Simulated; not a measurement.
C₁₂H₈F₆IP (relaxed from a model of dibenziodolium hexafluorophosphate, whose bonding it doesn't keep) was relaxed with PBE-D4 (def2-SVP) in these states: charge -1 doublet, neutral singlet. The geometries follow in no particular order.

In the def2 sets I takes a core potential; there is no spin–orbit coupling.

A:

```xyz
28

F     3.532    0.172    1.649
P     2.950   -0.551    0.337
F     3.542    0.663   -0.543
F     1.257    1.197    0.716
F     4.073   -1.639    0.098
F     1.977   -0.896   -0.907
F     1.947   -1.377    1.285
C    -1.426   -2.799    1.838
C    -1.192   -2.872    0.458
C    -0.995   -1.696   -0.276
C    -1.024   -0.428    0.344
C    -1.282   -0.380    1.732
C    -1.478   -1.552    2.477
I    -1.453    1.479    2.746
C     0.401    1.549   -0.296
C     0.747    2.637   -1.092
C    -0.114    2.993   -2.140
C    -1.283    2.250   -2.370
C    -1.593    1.152   -1.555
C    -0.754    0.774   -0.487
H    -1.574   -3.716    2.429
H    -1.152   -3.847   -0.049
H    -0.779   -1.744   -1.353
H    -1.677   -1.489    3.556
H     1.683    3.174   -0.887
H     0.136    3.852   -2.781
H    -1.958    2.527   -3.193
H    -2.508    0.567   -1.733
```

B:

```xyz
28

F     2.011   -2.204   -1.381
P     2.438   -1.155   -0.127
F     2.010   -2.330    1.013
F    -0.912   -1.261   -1.873
F     3.990   -1.676   -0.125
F     2.764   -0.054    1.162
F     2.822    0.061   -1.245
C    -0.428    3.686   -1.230
C     0.641    3.090   -0.546
C     0.528    1.782   -0.056
C    -0.660    1.035   -0.234
C    -1.728    1.670   -0.904
C    -1.624    2.976   -1.409
I    -3.626    0.702   -1.099
C    -0.883   -1.461   -0.543
C    -0.984   -2.763   -0.053
C    -0.941   -2.974    1.333
C    -0.797   -1.888    2.207
C    -0.693   -0.588    1.696
C    -0.739   -0.347    0.308
H    -0.340    4.709   -1.631
H     1.586    3.637   -0.403
H     1.376    1.295    0.450
H    -2.476    3.435   -1.931
H    -1.044   -3.592   -0.771
H    -0.995   -4.001    1.727
H    -0.738   -2.055    3.293
H    -0.556    0.270    2.371
```

Problem. Judge from the bond lengths which geometry belongs to which state (an estimate).

Solution. A is the neutral singlet (P2–F6 1.617 Å, P2–F7 1.608 Å, F1–P2 1.607 Å); B is the charge -1 doublet (P2–F6 1.725 Å, P2–F7 1.696 Å, F1–P2 1.690 Å).

At PBE-D4/def2-SVP the highest occupied level of the relaxed charge -1 doublet lies above zero (up to 0.56 eV). By energy differences its removal costs 1.11 eV (each at its own geometry, to the charge 0 singlet, at PBE0-D4/def2-TZVP).

Timing: of two timed runs behind this (PBE-D4/def2-SVP relaxation; inputs of 28 atoms), the shorter needed 27 s of wall time and the longer 2.1 min, on one NVIDIA H100 GPU, with 2 threads of AMD EPYC 7R13. Launch command: `dft run in.yaml --threads 2 --pin off --events-out ev --progress --plain --max-ram 32768MiB --backend cuda --devices 0, --max-vram 18GiB`. The hosts and some GPUs were shared, and the program was a development build.
